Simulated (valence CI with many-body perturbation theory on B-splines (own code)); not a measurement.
**Sensitivity of CI+MBPT for Hs⁵⁺**

Computed by configuration interaction combined with many-body perturbation theory (CI+MBPT): three valence electrons over a frozen Dirac-Fock core [Rn] 5f14, a basis of 6 s, 6 p, 5 d, 5 f, 1 g functions for each j, with the one-electron correlation potential Σ1, the two-electron term Σ2, the three-electron term Σ3, Breit, model QED; selected CI, second order for the rest, scaled by the run's own slope (own B-spline code, finite nucleus).

No measured levels were compared; by estimate terms of the open shell hold to 2 to 4 % of their energy, and close levels can change places; different configurations can be misplaced against each other by 1,000 to 8,000 cm⁻¹. Only levels of the ground parity were solved; by the run's estimate the other parity begins above the list, which can be wrong where configurations are misplaced.

The reference run has the lowest level (6d3/2^3) J=3/2 and an ionisation energy of 64.4389 eV. Its largest variational space holds 3955 state functions.

Levels are named by their leading jj configuration (3d3/2^4 stands for four electrons in 3d with j = 3/2), which in mixed levels can hold well under half, so a name can repeat and another be missing. Letters in brackets count levels of one name in rising energy.

Changed runs:
A. hole-hole ladder in Σ2 on → off
B. scale of Σ1 1 → 1.1
C. screening of Σ1 on → off
D. start configuration 6d3 → 6s3 (bad on purpose)

Excitation energies of the reference run in cm⁻¹, and shifts in cm⁻¹:

| Level | Reference | A | B | C |
| --- | --- | --- | --- | --- |
| (6d3/2^2 6d5/2) J=5/2 [a] | 15089 | -191 | +209 | +1288 |
| (6d3/2^2 6d5/2) J=3/2 | 19896 | +117 | +199 | +1130 |
| (6d3/2^2 6d5/2) J=7/2 | 21879 | -112 | +241 | +1437 |
| (6d3/2^2 6d5/2) J=1/2 | 22844 | +234 | +211 | +1151 |
| (6d3/2^2 6d5/2) J=9/2 | 23824 | -142 | +224 | +1318 |
| (6d3/2^2 6d5/2) J=5/2 [b] | 36534 | +201 | +292 | +1348 |
| (6d3/2 6d5/2^2) J=7/2 [a] | 37811 | -98 | +415 | +2452 |
| (6d3/2^2 7s) J=3/2 | 40528 | -154 | +298 | -481 |
| (6d3/2 6d5/2^2) J=9/2 | 40641 | -202 | +438 | +2618 |
| (6d3/2 6d5/2^2) J=1/2 | 42251 | +281 | +427 | +2227 |
| (6d3/2^2 7s) J=5/2 | 44219 | -211 | +295 | -219 |
| (6d3/2 6d5/2^2) J=3/2 | 45320 | +66 | +354 | +1399 |
| Ionisation energy (eV) | 64.4389 | -0.0584 | +0.1688 | +0.3559 |

Run D: It gave no result: a shell was given more electrons than it holds. The program said: "a valence shell holds more than 4l+2 electrons".

Cost: 4 of the runs behind this took 75 to 90 s of wall time each, on one thread of Intel Xeon Platinum 8375C (Ice Lake). The hosts were shared with other jobs.
